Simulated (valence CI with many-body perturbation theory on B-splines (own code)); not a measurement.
## Bh²⁺ in brief

Level of theory: configuration interaction combined with many-body perturbation theory (CI+MBPT): five valence electrons over a frozen Dirac-Fock core [Rn] 5f14, radial functions for each j: 7 s, 7 p, 8 d, 6 f, 4 g, 1 h, with the one-electron correlation potential Σ1 (screened to all orders), the two-electron term Σ2, the three-electron term Σ3, Breit, model QED; selected single and double excitations, second order for the rest, scaled by the run's own slope (own B-spline code, finite nucleus).

No measured spectrum was set against this ion. As an estimate, terms of the open shell hold to 2 to 4 % of their energy, and close levels can change places; different configurations can be misplaced against each other by 1,000 to 8,000 cm⁻¹. Among the levels kept, up to 2100 cm⁻¹ of a level comes from second order outside the variational space, and about a tenth of that is noise between levels of different J, which matters for small intervals. Only levels of the ground parity were solved; by the run's estimate the other parity begins above the list, which can be wrong where configurations are misplaced.

Names give the largest LS component (configuration and term), which can be under half, so a name can repeat, a term be missing and a line seem to break the LS rules; names also repeat where a configuration has a term twice.

Rates and lifetimes use the calculated energies. Strong lines usually hold to 10 to 20 %, long lifetimes can be off by a factor of two.

Task: What is the ground level?

Result: 6d4.7s 6D_1/2, composition 47 % 6d4.7s 6D + 37 % 6d4.7s 4P + 4 % 6d4.7s 2S, g = 2.863.

Task: What are the static dipole polarisabilities of the lowest levels?

Result: 6d4.7s 6D_1/2 21.5; 6d4.7s 6D_3/2 21.7 (tensor -0.36); 6d3.7s2 4F_3/2 22.8 (tensor -0.15); 6d4.7s 6D_5/2 21.4 (tensor -0.62) bohr³, of which the core gives 2.56.

Task: What is the ionisation energy?

Result: 26.583 eV; NIST lists 26.7 ± 0.5 eV (semi-empirical).

Task: How well does LS coupling describe the low levels?

Result: Among the lowest 20 levels the leading LS term, summed over configurations, holds 45 % on average. For single configurations the figures are 37 % in LS and 45 % in jj coupling. Terms mix most in the J = 7/2 level at 3.360 eV, where the leading one holds 30 %.

The calculation behind this needed 5 min on one thread of Arm Neoverse V1. The host was shared, so the time is rough.
